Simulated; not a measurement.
Input:

Input:
```yaml
crystal:
  periodic: [false, false, false]
  atoms:
    - {symbol: C, position_ang: [-0.70135988, 0.09443554, 0.00755393]}
    - {symbol: N, position_ang: [0.53274901, -0.32205473, -0.03424666]}
    - {symbol: H, position_ang: [-0.76010881, 1.24268472, 0.13805788]}
    - {symbol: H, position_ang: [1.23902506, 0.44508517, 0.05634518]}
basis:
  gaussian:
    orbitals: cc-pVDZ
total_charge: -1
magnetization: {spin_polarized: false}
correlation: {method: ccsdt_q, electrons: outside_noble_gas}
```

Problem. Predict the final energy.

Solution. -93.68997 Eh (CCSDT(Q)/cc-pVDZ). The basis has 38 functions.

It need not be the lowest isomer of its formula. Whether it binds its extra electron was not tested at this geometry.
